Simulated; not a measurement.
Reactions of `COC=C[SeH]`.

Gas-phase electronic energies from the program, PBE0-D4/def2-TZVP geometries. CCSD(T)/CBS adds triple-zeta CCSD(T) − MP2 to the extrapolated MP2 energy (def2 sets, frozen cores). This one scheme is used for every species. Double bonds are as drawn, so ΔE can hold a change between cis and trans. Functionals use def2-TZVPP. B3LYP here is the variant with VWN-RPA as its local correlation; programs differ in this. def2 core potentials past Kr. For Se, Sn outer-core shells are correlated without core-valence functions, which leaves a few kJ/mol of doubt a bond. Scalar relativity is left out up to krypton. Each species was taken in one conformer, which may not be the lowest. Close contacts that the SMILES don't draw, and that count in the energies: Se···Al 2.70 Å in `[AlH2][CH2][SiH2][SeH]`.

| reaction | HF/CBS(def2) (kJ/mol) | MP2/CBS(def2) (kJ/mol) | B3LYP-D4 (kJ/mol) | CCSD/CBS(def2) (kJ/mol) | CCSD(T)/CBS(def2) (kJ/mol) |
| --- | --- | --- | --- | --- | --- |
| `CO/C=C\[SeH]` + `C=CF` → `C=C(F)[SeH]` + `C=COC` | 2 | -5 | -3 | -3 | -4 |
| `CO/C=C\[SeH]` + `COCF` → `COC(F)[SeH]` + `C=COC` | 10 | 5 | 5 | 4 | 3 |
| `CO/C=C\[SeH]` + `[SH][SnH3]` → `[SH][SnH2][SeH]` + `C=COC` | -138 | -141 | -130 | -138 | -137 |
| `CO/C=C\[SeH]` + `BN` → `NB[SeH]` + `C=COC` | -111 | -112 | -104 | -112 | -111 |
| `CO/C=C\[SeH]` + `[AlH2][CH2][SiH3]` → `[AlH2][CH2][SiH2][SeH]` + `C=COC` | -130 | -158 | -142 | -151 | -154 |
| `CO/C=C\[SeH]` + `[CH3][Zn][F]` → `[F][Zn][CH2][SeH]` + `C=COC` | -1 | 6 | 10 | 3 | 4 |
| `CO/C=C\[SeH]` + `FC[SiH2]S` → `S[SiH2]C[SeH]` + `CO/C=C/F` | -9 | -13 | -8 | -13 | -13 |
| `CO/C=C\[SeH]` + NH₃ → `CO/C=C/N` + H₂Se | 17 | 34 | 23 | 25 | 27 |

Largest T1 diagnostic: 0.016, for `[CH3][Zn][F]`.

Wall-clock times of runs on species here (3 to 12 atoms): PBE0-D4/def2-TZVPP single point (20 runs), 0.46 to 4.1 s each; B3LYP-D4/def2-TZVPP single point (20 runs), 0.8 to 7 s each; PBE0-D4/def2-TZVP relaxation (20 runs), 2.4 s to 1.7 min each; PBE0-D4/def2-TZVP vibrational analysis (16 runs), 4.5 s to 3.2 min each; CCSD(T)/def2-TZVPP single point (18 runs), 1.4 s to 3.9 min each. They ran on 2 to 4 threads of various AMD EPYC, Arm Neoverse and Intel Xeon processors (where recorded). Some hosts were shared, so the times are rough. The program was a development build.
